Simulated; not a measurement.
Ionisation ladder of curium, from Cm I to Cm III. Each ion is in the ground configuration listed by NIST, and IE = E(next ion) - E(this ion). All-electron calculation, Dirac Kohn-Sham, LDA (Slater exchange, Perdew-Wang correlation), spin-unpolarised, spherical densities, finite nucleus; open shells fill j = l - 1/2 first; Fermi nuclear charge, rms radius 5.8153 fm. Program: a radial shooting solver on a logarithmic mesh with Libxc functionals.

\begin{tabular}{lrrrrrrr}
species & configuration & E (hartree) & IE, Delta-SCF (eV) & <r> HOMO (bohr) & IE, NIST (eV) & kind & error (eV) \\ \hline
Cm I & [Rn] 5f7 6d1 7s2 & -31324.1499 & 5.758 & 3.05 & 5.992 & exp. & -0.235 \\
Cm II & [Rn] 5f7 7s2 & -31323.9384 & 11.181 & 3.46 & 12.4 & semi-emp. & -1.219 \\
Cm III & [Rn] 5f8 & -31323.5275 & 22.782 & 1.30 & 20.1 & semi-emp. & +2.682 \\
\end{tabular}

Reference values: NIST Atomic Spectra Database (exp. = measured, semi-emp. = semi-empirical, theory = theoretical value adopted there). The ionisation energy per charge of the ion left behind rises most, in proportion, at Cm III ([Rn] 5f8), from 5.591 to 7.594 eV. Against the entries that are not theoretical the mean signed error is -0.1 % and the largest +13.3 %. Spin polarisation and multiplet splitting are left out, so open shells lie too high by an amount that depends on their filling.

Beside tabulated values, note that spin-unpolarised runs miss the spin-polarisation part of the exchange energy of open shells.

Cost: 4 timed runs behind this took 0.31 to 8.4 s of wall time each, on one thread (processor not recorded).
